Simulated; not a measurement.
The numbers below are computed, except where a source is named.
Bk IV, 94 electrons, occupied as [Rn] 5f8.

Level of theory: scalar-relativistic Kohn-Sham, Slater X-alpha with alpha = 1.034, spin-polarised, spherical densities, point nucleus; open shells are filled with parallel spins first (spin-orbit coupling, left out, can overturn this in heavy ions) (a radial shooting solver on a logarithmic mesh with Libxc functionals).

Energy parts (hartree):
total: -32325.8075
kinetic: 39041.2040
electron-nucleus: -82479.5757
Hartree: 11884.9869
exchange: -772.4228

Orbitals (lengths in bohr, moments of r in powers of bohr; r(max) is where P^2 peaks):
orbital  occ.  eigenvalue (hartree)    r(max)      <r>   <1/r>       <r^4>
1s up       1             -4885.586  0.007323  0.01255   136.3   1.451e-07
1s down     1             -4885.586  0.007323  0.01255   136.3   1.451e-07
2s up       1             -937.0506   0.04425  0.05261   32.18  0.00001926
2s down     1             -937.0483   0.04425  0.05261   32.18  0.00001926
2p up       3             -763.1800   0.03845  0.04983   25.94  0.00001861
2p down     3             -763.1777   0.03845  0.04983   25.94  0.00001861
3s up       1             -242.5817    0.1256   0.1358   11.80   0.0006749
3s down     1             -242.5335    0.1256   0.1358   11.80   0.0006748
3p up       3             -194.8778    0.1298   0.1413   10.07   0.0008408
3p down     3             -194.8275    0.1298   0.1413   10.07   0.0008406
3d up       5             -157.1777    0.1063   0.1288   9.285   0.0006514
3d down     5             -157.1370    0.1062   0.1288   9.286   0.0006511
4s up       1             -65.08609    0.2785   0.2918   5.177     0.01315
4s down     1             -65.05101    0.2786   0.2918   5.176     0.01315
4p up       3             -49.48746    0.3002   0.3165   4.484     0.01875
4p down     3             -49.45445    0.3003   0.3164   4.484     0.01872
4d up       5             -35.07644    0.3023   0.3267   4.054     0.02298
4d down     5             -35.03975    0.3023   0.3266   4.055     0.02291
4f up       7             -20.22662    0.2590   0.3172   3.722     0.02383
4f down     7             -20.17541    0.2591   0.3170   3.723     0.02367
5s up       1             -15.92782    0.5694   0.5958   2.380      0.2195
5s down     1             -15.76166    0.5681   0.5937   2.392      0.2165
5p up       3             -10.96513    0.6353   0.6729   2.034      0.3662
5p down     3             -10.75937    0.6333   0.6702   2.045      0.3610
5d up       5              -6.08000    0.7091   0.7764   1.711      0.6972
5d down     5              -5.84352    0.7058   0.7737   1.721      0.6928
5f up       7              -1.57351    0.8640    1.078   1.212       3.506
5f down     1              -1.34085    0.8618    1.111   1.189       4.295
6s up       1              -3.39191     1.184    1.277   1.041       4.670
6s down     1              -3.18160     1.191    1.297   1.022       5.014
6p up       3              -2.13985     1.409    1.552  0.8346       10.46
6p down     3              -1.98664     1.432    1.595  0.8078       11.79

The highest occupied level is 5f down at -36.486 eV. Spin moment in Bohr magnetons: 6.

The run behind this took 0.37 s of wall time on one thread (processor not recorded).
